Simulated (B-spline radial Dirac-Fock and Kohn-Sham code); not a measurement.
## U: non-radiative channels of the N5 vacancy

System: atomic uranium in the configuration 1s2 2s2 2p6 3s2 3p6 3d10 4s2 4p6 4d10 4f14 5s2 5p6 5d10 5f3 6s2 6p6 6d1 7s2.

The run's input, task.json:

```json
{"items": [{
  "Z": 92,
  "q": 0,
  "cfg": [[1, 0, 2], [2, 0, 2], [2, 1, 6], [3, 0, 2], [3, 1, 6], [3, 2, 10], [4, 0, 2], [4, 1, 6], [4, 2, 10], [4, 3, 14], [5, 0, 2], [5, 1, 6], [5, 2, 10], [5, 3, 3], [6, 0, 2], [6, 1, 6], [6, 2, 1], [7, 0, 2]],
  "A": 238,
  "rrms": 5.8571,
  "do": ["binding", "quiet", "decay"],
  "holes": ["K", "L1", "L2", "L3", "M1", "M2", "M3", "M4", "M5", "N1", "N2", "N3", "N4", "N5", "N6", "N7"]
}]}
```

Run with: `python xray_run.py task.json out`

Method: a relativistic independent-particle model: LDA orbitals of the hole state, radiative multipoles to third order, Auger rates from the Coulomb interaction with a continuum orbital, Dirac-Fock energies. Computed with a B-spline atomic structure program. Kinetic energies are configuration averages from the vacuum level; the two-hole energies are estimated from single-hole states.

```tsv
transition	kinetic energy (eV)	width (meV)	share (%)
N5-N7O1	6.62	802	12.0
N5-N6O2	63.51	55.8	0.8
N5-N7O2	73.95	848	12.6
N5-N6O3	119.0	106	1.6
N5-N7O3	129.8	785	11.7
N5-N6O5	230.0	713	10.6
N5-N7O4	232.2	746	11.1
N5-N7O5	240.8	1350	20.1
N5-N7P1	295.0	155	2.3
N5-O1O5	295.2	92.3	1.4
N5-N7P2	317.3	134	2.0
N5-N7P3	327.4	117	1.7
N5-O2O5	361.6	78.7	1.2
N5-O3O5	417.4	105	1.6
N5-O4O5	517.2	103	1.5
N5-O5O5	525.6	115	1.7
```

Coster-Kronig rates are the weakest part of this model and often come out 1.5 to 2.5 times too large. Channels within a few eV of threshold rest on estimated energies and may be closed in reality. The listed channels hold 94 % of the non-radiative rate. Summed by principal shells, of 6.71 eV in all: NNO 81.8 %, NOO 9.9 %, NNP 6.9 %, NOP 1.0 %, NNQ 0.3 %.
